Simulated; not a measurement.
Relaxation of WC (multiplicity 3). Method: r2SCANh/def2-TZVP with def2 ECPs, unrestricted as run.

Input:
```yaml
crystal:
  periodic: [false, false, false]
  atoms:
    - { symbol: W, position_ang: [-0.0279, -0.0383, -1.2002] }
    - { symbol: C, position_ang: [0.0279, 0.0383, 1.2002] }
basis:
  gaussian: { orbitals: def2-TZVP }
hamiltonian:
  xc: r2scanh
magnetization:
  spin_polarized: true
  initial_magnetization: 2
relax:
  f_tol: 0.004
  max_steps: 150
  escape_saddle: false
```

Output:

```
[...]
mean field evaluation 64: about -2852.9818 eV, gradient 5.6e0 eV
mean field evaluation 96: about -2852.8958 eV, gradient 3.4e0 eV
mean field evaluation 128: about -2853.5207 eV, gradient 9.8e-1 eV
mean field -2853.93430160 eV, -104.8801511176 hartree, gradient 1.9e-5 eV, S^2 4.551962; 9 other end points of the search recorded, 0 dependent functions left out
the calculation of the forces begins
reference -2853.93431502 eV, -104.8801516108 hartree; 11, 9 occupied and 60, 62 virtual orbitals, 504 factors
relax step   1: F+E_penalty+E_count = -2853.93430160 eV  Δ(F+E_penalty+E_count) = +0.000e0 eV  max|allowed force component| = 3.629e0 eV/Å  Δτ_max = 0.0000 Å  (423 SCF iters, accepted)
these checks for a lower state are left out or cut short: starts, cluster_reference, orbital_swaps, neighbouring_geometries, increment
integrals: 0.02 GiB planned
504 factors; their error is unknown
mean field: 0.25 GiB planned
mean field evaluation 160: about -2855.4210 eV, gradient 1.3e-5 eV
mean field -2855.42103954 eV, -104.9347877291 hartree, gradient 1.3e-5 eV, S^2 3.963356; 0 other end points of the search recorded, 0 dependent functions left out
the calculation of the forces begins
reference -2855.42105277 eV, -104.9347882153 hartree; 11, 9 occupied and 60, 62 virtual orbitals, 504 factors
relax step   2: F+E_penalty+E_count = -2855.42103954 eV  Δ(F+E_penalty+E_count) = -1.487e0 eV  max|allowed force component| = 3.677e0 eV/Å  Δτ_max = 0.1950 Å  (54 SCF iters, accepted)
these checks for a lower state are left out or cut short: starts, cluster_reference, orbital_swaps, neighbouring_geometries, increment
integrals: 0.02 GiB planned
504 factors; their error is unknown
mean field: 0.25 GiB planned
mean field -2855.74196062 eV, -104.9465813613 hartree, gradient 8.2e-6 eV, S^2 2.960114; 0 other end points of the search recorded, 0 dependent functions left out
the calculation of the forces begins
reference -2855.74197427 eV, -104.9465818629 hartree; 11, 9 occupied and 60, 62 virtual orbitals, 504 factors
relax step   3: F+E_penalty+E_count = -2855.74196062 eV  Δ(F+E_penalty+E_count) = -3.209e-1 eV  max|allowed force component| = 5.949e0 eV/Å  Δτ_max = 0.1950 Å  (68 SCF iters, accepted)
these checks for a lower state are left out or cut short: starts, cluster_reference, orbital_swaps, neighbouring_geometries, increment
integrals: 0.02 GiB planned
504 factors; their error is unknown
mean field: 0.25 GiB planned
mean field -2856.04123900 eV, -104.9575796391 hartree, gradient 8.2e-6 eV, S^2 3.125381; 0 other end points of the search recorded, 0 dependent functions left out
the calculation of the forces begins
reference -2856.04125253 eV, -104.9575801362 hartree; 11, 9 occupied and 60, 62 virtual orbitals, 504 factors
relax step   4: F+E_penalty+E_count = -2856.04123900 eV  Δ(F+E_penalty+E_count) = -2.993e-1 eV  max|allowed force component| = 1.550e0 eV/Å  Δτ_max = 0.0416 Å  (77 SCF iters, accepted)
these checks for a lower state are left out or cut short: starts, cluster_reference, orbital_swaps, neighbouring_geometries, increment
integrals: 0.02 GiB planned
504 factors; their error is unknown
mean field: 0.25 GiB planned
mean field evaluation 192: about -2856.0650 eV, gradient 1.6e-2 eV
mean field -2856.07174625 eV, -104.9587007598 hartree, gradient 1.7e-5 eV, S^2 3.205481; 0 other end points of the search recorded, 0 dependent functions left out
the calculation of the forces begins
reference -2856.07175972 eV, -104.9587012548 hartree; 11, 9 occupied and 60, 62 virtual orbitals, 504 factors
relax step   5: F+E_penalty+E_count = -2856.07174625 eV  Δ(F+E_penalty+E_count) = -3.051e-2 eV  max|allowed force component| = 2.043e-1 eV/Å  Δτ_max = 0.0179 Å  (57 SCF iters, accepted)
these checks for a lower state are left out or cut short: starts, cluster_reference, orbital_swaps, neighbouring_geometries, increment
integrals: 0.02 GiB planned
504 factors; their error is unknown
mean field: 0.25 GiB planned
mean field -2856.07236467 eV, -104.9587234863 hartree, gradient 5.5e-6 eV, S^2 3.218243; 0 other end points of the search recorded, 0 dependent functions left out
the calculation of the forces begins
reference -2856.07237813 eV, -104.9587239810 hartree; 11, 9 occupied and 60, 62 virtual orbitals, 504 factors
relax step   6: F+E_penalty+E_count = -2856.07236467 eV  Δ(F+E_penalty+E_count) = -6.184e-4 eV  max|allowed force component| = 2.657e-2 eV/Å  Δτ_max = 0.0027 Å  (56 SCF iters, accepted)
these checks for a lower state are left out or cut short: starts, cluster_reference, orbital_swaps, neighbouring_geometries, increment
integrals: 0.02 GiB planned
504 factors; their error is unknown
mean field: 0.25 GiB planned
mean field -2856.07237558 eV, -104.9587238870 hartree, gradient 8.7e-6 eV, S^2 3.220187; 0 other end points of the search recorded, 0 dependent functions left out
the calculation of the forces begins
reference -2856.07238904 eV, -104.9587243817 hartree; 11, 9 occupied and 60, 62 virtual orbitals, 504 factors
relax step   7: F+E_penalty+E_count = -2856.07237558 eV  Δ(F+E_penalty+E_count) = -1.091e-5 eV  max|allowed force component| = 2.855e-4 eV/Å  Δτ_max = 0.0004 Å  (59 SCF iters, accepted)
integrals: 0.02 GiB planned
504 factors; their error is unknown
mean field: 0.25 GiB planned
mean field evaluation 224: about -2856.0724 eV, gradient 8.8e-6 eV
mean field evaluation 256: about -2856.0724 eV, gradient 7.9e-5 eV
mean field -2856.09726091 eV, -104.9596384060 hartree, gradient 1.3e-5 eV, S^2 2.112007; 5 other end points of the search recorded, 0 dependent functions left out
the calculation of the forces begins
reference -2856.09727359 eV, -104.9596388722 hartree; 11, 9 occupied and 60, 62 virtual orbitals, 504 factors
relax step   8: F+E_penalty+E_count = -2856.09726091 eV  Δ(F+E_penalty+E_count) = -2.489e-2 eV  max|allowed force component| = 1.454e0 eV/Å  Δτ_max = 0.0000 Å  (175 SCF iters, accepted)
these checks for a lower state are left out or cut short: starts, cluster_reference, orbital_swaps, neighbouring_geometries, increment
integrals: 0.02 GiB planned
504 factors; their error is unknown
mean field: 0.25 GiB planned
mean field evaluation 288: about -2856.0592 eV, gradient 6.3e-2 eV
mean field -2856.12353839 eV, -104.9606040858 hartree, gradient 7.7e-6 eV, S^2 2.091827; 1 other end points of the search recorded, 0 dependent functions left out
the calculation of the forces begins
reference -2856.12355109 eV, -104.9606045524 hartree; 11, 9 occupied and 60, 62 virtual orbitals, 504 factors
relax step   9: F+E_penalty+E_count = -2856.12353839 eV  Δ(F+E_penalty+E_count) = -2.628e-2 eV  max|allowed force component| = 4.164e-1 eV/Å  Δτ_max = 0.0138 Å  (140 SCF iters, accepted)
these checks for a lower state are left out or cut short: starts, cluster_reference, orbital_swaps, neighbouring_geometries, increment
integrals: 0.02 GiB planned
504 factors; their error is unknown
mean field: 0.25 GiB planned
mean field -2856.12563615 eV, -104.9606811769 hartree, gradient 6.8e-6 eV, S^2 2.085253; 1 other end points of the search recorded, 0 dependent functions left out
the calculation of the forces begins
reference -2856.12564885 eV, -104.9606816437 hartree; 11, 9 occupied and 60, 62 virtual orbitals, 504 factors
relax step  10: F+E_penalty+E_count = -2856.12563615 eV  Δ(F+E_penalty+E_count) = -2.098e-3 eV  max|allowed force component| = 2.455e-2 eV/Å  Δτ_max = 0.0053 Å  (130 SCF iters, accepted)
these checks for a lower state are left out or cut short: starts, cluster_reference, orbital_swaps, neighbouring_geometries, increment
integrals: 0.02 GiB planned
504 factors; their error is unknown
mean field: 0.25 GiB planned
mean field evaluation 320: about -2856.1256 eV, gradient 2.3e-5 eV
mean field -2856.12564316 eV, -104.9606814348 hartree, gradient 1.4e-5 eV, S^2 2.085598; 1 other end points of the search recorded, 0 dependent functions left out
the calculation of the forces begins
reference -2856.12565587 eV, -104.9606819016 hartree; 11, 9 occupied and 60, 62 virtual orbitals, 504 factors
relax step  11: F+E_penalty+E_count = -2856.12564316 eV  Δ(F+E_penalty+E_count) = -7.018e-6 eV  max|allowed force component| = 2.122e-4 eV/Å  Δτ_max = 0.0003 Å  (135 SCF iters, accepted)
integrals: 0.02 GiB planned
504 factors; their error is unknown
mean field: 0.25 GiB planned
mean field evaluation 352: about -2856.1256 eV, gradient 1.1e-4 eV
mean field -2856.12564316 eV, -104.9606814348 hartree, gradient 1.6e-5 eV, S^2 2.085598; 7 other end points of the search recorded, 0 dependent functions left out
the calculation of the forces begins
reference -2856.12565587 eV, -104.9606819016 hartree; 11, 9 occupied and 60, 62 virtual orbitals, 504 factors
Total energy: -2856.12565587 eV, -104.9606819016 hartree
Atom 0 at    -0.019857    -0.027259    -0.854226 Å, force     0.000005     0.000007     0.000212 eV/Å
Atom 1 at     0.019857     0.027259     0.854226 Å, force    -0.000005    -0.000007    -0.000212 eV/Å
Dipole moment:    -0.019828    -0.027220    -0.852975 e Å
```

Vibrations at the relaxed geometry, end of the output:

```
the calculation of the forces begins
reference -2856.12552238 eV, -104.9606769961 hartree; 11, 9 occupied and 60, 62 virtual orbitals, 504 factors
these checks for a lower state are left out or cut short: stability, starts, cluster_reference, orbital_swaps, neighbouring_geometries, increment
integrals: 0.02 GiB planned
504 factors; their error is unknown
mean field: 0.25 GiB planned
mean field -2856.12550959 eV, -104.9606765259 hartree, gradient 1.0e-5 eV, S^2 2.084120; 0 other end points of the search recorded, 0 dependent functions left out
the calculation of the forces begins
reference -2856.12552229 eV, -104.9606769929 hartree; 11, 9 occupied and 60, 62 virtual orbitals, 504 factors
Total energy: -2856.12565587 eV, -104.9606819016 hartree
Atom 0 at    -0.019857    -0.027259    -0.854226 Å, force     0.000005     0.000007     0.000208 eV/Å
Atom 1 at     0.019857     0.027259     0.854226 Å, force    -0.000005    -0.000007    -0.000208 eV/Å
Dipole moment:    -0.019828    -0.027220    -0.852976 e Å
Vibrations: 1015.25 cm⁻¹, zero-point energy 0.062938 eV
```

Outcome: the intended bonds are there; minimum. Spin–orbit coupling is left out, which matters for heavy atoms. At this level the state lies 0.25 kcal/mol above the end found at multiplicity 5. <S²> = 2.09. Bonds are judged by distance (1.2 times the sum of covalent radii, 1.32 for bridging hydrogen, 1.5 where pieces are held stiffly; atoms across a flat four-ring of two O, N, S or halogen bridges, and doubly bridged s-block atoms, are not joined).
